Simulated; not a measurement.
Basis sets compared for trans-PtI2(PMe2H)2 (C₄H₁₄I₂P₂Pt). The state is a singlet with charge 0. Geometry r2SCAN-D4/def2-SVP. The program on 6 threads of Intel Xeon on a shared host; times are rough, and most runs start from earlier orbitals.

```xyz
23

Pt   -0.021    0.010    0.026
I     0.343   -2.400    1.088
P     1.801    0.785    1.222
C     1.654    0.682    3.041
C     3.397   -0.007    0.817
H     2.080    2.162    1.015
H     0.766    1.247    3.361
H     2.550    1.091    3.534
H     1.516   -0.373    3.320
H     3.312   -1.084    1.023
H     3.602    0.129   -0.255
H     4.217    0.430    1.408
I    -0.365    2.413   -1.060
P    -1.832   -0.770   -1.183
C    -3.424    0.080   -0.894
C    -1.602   -0.768   -2.996
H    -2.157   -2.126   -0.915
H    -3.676    0.016    0.175
H    -4.228   -0.376   -1.491
H    -3.306    1.141   -1.162
H    -1.417    0.267   -3.320
H    -0.721   -1.376   -3.245
H    -2.488   -1.173   -3.509
```

In the def2 sets I, Pt take a core potential; there is no spin–orbit coupling.

Binding counts from free atoms (Pt triplet, I doublet, P quartet, C triplet, H doublet) in the same basis, without a counterpoise term.

| level | functions | energy (Eh) | HOMO (eV) | LUMO (eV) | binding per atom (eV) | wall time |
| --- | --- | --- | --- | --- | --- | --- |
| PBE-D4/def2-SVP | 246 | -1557.6711 | -4.79 | -2.41 | 3.67 | 4.1 s |
| PBE0-D4/def2-SVP | 246 | -1557.7704 | -5.97 | -1.70 | 3.62 | 7 s |

(1) Estimate the rows for PBE-D4/def2-TZVP, PBE0-D4/def2-TZVP.

## Answers

(1) 
```tsv
level	functions	energy (Eh)	HOMO (eV)	LUMO (eV)	binding per atom (eV)	wall time
PBE-D4/def2-TZVP	422	-1558.1304	-4.91	-2.49	3.68	9 s
PBE0-D4/def2-TZVP	422	-1558.2204	-6.04	-1.72	3.64	18 s
```
